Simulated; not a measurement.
Family: paddlewheels M2(formate)4. All species are isolated molecules in the gas phase. Each species was relaxed from one start; no search for lower structures was made at this level. Multiplicities of some members were assumed. In the def2 sets, heavy atoms carry core potentials.

The numbers are results of an electronic-structure code with r2SCAN-D4/def2-TZVP // r2SCAN-D4/def2-SVP, not measurements. All candidates: neutral, multiplicity 1.

```json
{
 "HOMO–LUMO gap": "2.52 eV",
 "HOMO": "-4.54 eV",
 "dipole_moment": "0.23 D"
}
```

Name which member has these values.
A. Rh2(HCO2)4
B. W2(HCO2)4
C. MoW(HCO2)4
D. Mo2(HCO2)4

C, MoW(HCO2)4. The others give Rh2(HCO2)4: 1.36 eV, -5.35 eV, 0.00 D; Mo2(HCO2)4: 2.39 eV, -4.80 eV, 0.00 D; W2(HCO2)4: 2.69 eV, -4.35 eV, 0.00 D
